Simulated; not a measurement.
C$_{3}$H$_{6}$ClNO$_{3}$Zr (`C[O][Zr]([Cl])([N]=C=O)[O]C`), 15 atoms. Total charge 0; spin multiplicity 1. Correlated methods include outer-core shells of Zr, which these sets cover unevenly. Zr: def2 effective core potential. All runs use 2 threads of an AMD EPYC 7R13 on a shared host and a share of an NVIDIA H100 80 GB. Correlated methods freeze the cores.

Question: Give the basis size and wall time and peak host memory of each of these runs. RHF-MP2/def2-QZVPP energy; RHF-CCSD(T)/def2-SVP energy; RKS ωB97M-V/def2-TZVPP energy and forces; RKS ωB97X-V/def2-TZVPP energy; RHF-CCSD(T)/def2-TZVPP energy; RKS PBE-D4/def2-TZVPP energy and forces; RKS PBE0-D4/def2-TZVPP energy; RKS PBE0-D4/def2-TZVP relaxation (32 steps). (Estimate.)

Answer: the program gave: Other jobs shared the machine, so times are rough.

```json
{"level": "RHF-CCSD(T)/def2-SVP", "job": "energy", "functions": "177", "wall time": "2.7 s", "peak host memory (GiB)": "0.81"}
{"level": "RKS PBE-D4/def2-TZVPP", "job": "energy and forces", "functions": "399", "wall time": "3.1 s", "peak host memory (GiB)": "0.92"}
{"level": "RKS PBE0-D4/def2-TZVPP", "job": "energy", "functions": "399", "wall time": "3.4 s", "peak host memory (GiB)": "0.92"}
{"level": "RKS ωB97X-V/def2-TZVPP", "job": "energy", "functions": "399", "wall time": "4.5 s", "peak host memory (GiB)": "1"}
{"level": "RHF-MP2/def2-QZVPP", "job": "energy", "functions": "730", "wall time": "6 s", "peak host memory (GiB)": "1.3"}
{"level": "RKS ωB97M-V/def2-TZVPP", "job": "energy and forces", "functions": "399", "wall time": "6 s", "peak host memory (GiB)": "1.1"}
{"level": "RHF-CCSD(T)/def2-TZVPP", "job": "energy", "functions": "399", "wall time": "22 s", "peak host memory (GiB)": "1.6"}
{"level": "RKS PBE0-D4/def2-TZVP", "job": "relaxation (32 steps)", "functions": "330", "wall time": "76 s", "peak host memory (GiB)": "1"}
```
